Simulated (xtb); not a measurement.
sulfolane (C4H8O2S), singlet, at a GFN2-xTB geometry. Base run: GFN2-xTB (xtb 6.7.1).

Geometry (Å):
```xyz
15

O      1.5995     0.8755    -0.6769
S      0.6021     0.3988     0.2414
O      0.7865     0.7046     1.6334
C     -1.0664     0.9279    -0.2996
C     -1.6070    -0.3144    -0.9728
C     -1.1508    -1.5119    -0.1328
C      0.3510    -1.4016     0.0128
H     -1.6177     1.1970     0.5961
H     -0.9607     1.7812    -0.9593
H     -2.6944    -0.2888    -1.0539
H     -1.1883    -0.3972    -1.9775
H     -1.4427    -2.4509    -0.6046
H     -1.6181    -1.4612     0.8525
H      0.7534    -1.9184     0.8762
H      0.8848    -1.6823    -0.8898
```
Charge 0, spin multiplicity 1.
All else is at xtb's defaults.
Base energy -24.01376 Eh.

The base run was repeated with changes; each row names its change, and settings that it needs were set with it.

| change | ΔE vs base (kcal/mol) | HOMO-LUMO gap (eV) | dipole (D) | SCF cycles |
|---|---|---|---|---|
| base | 0.000 | 7.39 | 5.76 | 10 |
| acc = 0.0001 | 0.000 | 7.39 | 5.76 | 17 |
| etemp = 10000 | … | … | … | 11 |
| alpb = toluene | -9.14 | 7.38 | 6.24 | 11 |
| etemp = 1000 | 0.000 | 7.39 | 5.76 | 10 |

### Question
Some entries are withheld; supply them.

### Answer

- etemp = 10000, ΔE vs base (kcal/mol): -2.38
- etemp = 10000, HOMO-LUMO gap (eV): 7.40
- etemp = 10000, dipole (D): 5.78

ALPB and GBSA are two models with their own fitted parameters for each solvent, which aren't always the measured dielectric constant.
